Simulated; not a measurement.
Isolated molecules relaxed with PBE0-D4/def2-TZVP; ΔE leaves out vibrations. CCSD(T)/CBS is the MP2 limit (def2-TZVPP, def2-QZVPP) plus CCSD(T) − MP2 in def2-TZVPP, frozen cores. Functionals use def2-TZVPP. B3LYP here is the variant with VWN-RPA as its local correlation; programs differ in this. For Ge outer-core shells are correlated without core-valence functions, which leaves a few kJ/mol of doubt a bond. Scalar relativity is left out up to krypton. Each species was taken in one conformer, which may not be the lowest.

`C[B]([GeH3])[AlH][F]` + `FC(F)[SiH3]` → `[F][AlH][CH](F)[SiH3]` + `C[B](F)[GeH3]`  (redistribution)

Task: Is it downhill or uphill in electronic energy at CCSD(T)/CBS, and by how much? (Estimate.)

Result: Computed: Downhill: ΔE = -2.33 eV.

Task: What do these levels give: B3LYP-D4, ωB97M-V, B3LYP, HF/def2-QZVPP, MP2/def2-QZVPP, HF/CBS(def2)? (Best estimate.)

Result: Computed: B3LYP-D4 -2.32, ωB97M-V -2.37, B3LYP -2.32, HF/def2-QZVPP -2.30, MP2/def2-QZVPP -2.43, HF/CBS(def2) -2.30 eV.

Largest T1 diagnostic among the species: 0.013.

Wall-clock times of runs on species here (8 to 12 atoms): PBE0-D4/def2-TZVPP single point (4 runs), 1.2 to 6 s each; CCSD(T)/def2-TZVPP single point (4 runs), 43 s to 6.9 min each. They ran on 2 to 4 threads of various AMD EPYC and Arm Neoverse processors. The hosts were shared, and the program was a development build.
